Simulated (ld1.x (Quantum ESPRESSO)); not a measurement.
Building the PAW potential for tungsten (PBE, scalar-relativistic).

```
Element                 : W
Generator               : ld1.x (Quantum ESPRESSO) 7.5
Type                    : PAW
Functional              : PBE
Relativity              : scalar-relativistic
Frozen core             : [Xe] 4f14
Valence charge          : 6
Reference configuration : 5d4 6s2 6p0
Partial waves           : 6s (bound): rcut 2.60, rcutus 2.95 bohr; 6s channel at 4.05 Ry: rcut 2.60, rcutus 2.95 bohr; 6p (bound, empty): rcut 2.85, rcutus 3.95 bohr; 6p channel at 0.3 Ry: rcut 2.85, rcutus 3.95 bohr; 5d (bound): rcut 1.95, rcutus 2.60 bohr; 5d channel at 0.65 Ry: rcut 1.95, rcutus 2.60 bohr; 5f channel at 0.1 Ry: rcut 2.40, rcutus 3.15 bohr
Local potential         : all-electron potential smoothed inside 2.30 bohr (lloc = -1)
Core correction         : a·sin(br)/r model core, default radius (ld1.x builds one for every PAW set, though the input has nlcc=.false.)
Augmentation charge     : BG, radius 1.95 bohr
```

Problem. What does a ghost test show?

Solution. Ghost state, extra bound levels that the all-electron valence spectrum of the same l lacks: s at -6.0 eV (f not tested). A true bound ghost makes a file unfit for plane-wave use. The logarithmic derivative shows an extra or strongly shifted pseudo pole above the reference energy (p near 1.71 Ry).

Problem. Is the overlap operator S = 1 + Σ q|β⟩⟨β| positive definite (Bessel basis up to 400 Ry)?

Solution. No: its lowest eigenvalue is -151.558, in the f channel, so the generalised eigenproblem breaks down once the basis is large enough.

Test run stopped at test 1 of 7 (negative rho).

Its overlap operator is not positive definite in a basis up to 400 Ry (lowest eigenvalue f -151.56), so the file is unfit for use: the generalised eigenproblem breaks down once the basis is large enough, and its test numbers describe a broken file.

Timing: the run behind this took 2 s on one thread (processor not recorded).
